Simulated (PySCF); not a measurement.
Al2(mu-F)2(OH)4 (Al2F2H4O4), SMILES [OH][Al]([OH])[F].[Al]([OH])([F])[OH] (of the two monomers; the molecule is their bridged dimer), neutral, multiplicity 1.

Geometry optimised at PBE0-D3(BJ)/def2-SVP. The isomer is the one that the SMILES or the coordinates give; other isomers of the formula were not compared. One conformer was computed; it need not be the lowest.

The numbers are results of M06-2X/def2-TZVP (PySCF), not measurements.

Isolated molecule, no solvent.

Computed frontier levels, gap, dipole moment:
```
Property                                                                                                        Value
---------------------------------------------------------------------------------------------  ----------------------
highest occupied level                                                                                      -10.87 eV
lowest empty level                                                                                            0.20 eV
orbital gap                                                                                                  11.07 eV
dipole moment                                                                                                  0.00 D
quadrupole, principal values (traceless, Buckingham form, about the centre of nuclear charge)  -4.12, -2.96, 7.08 D·Å
```
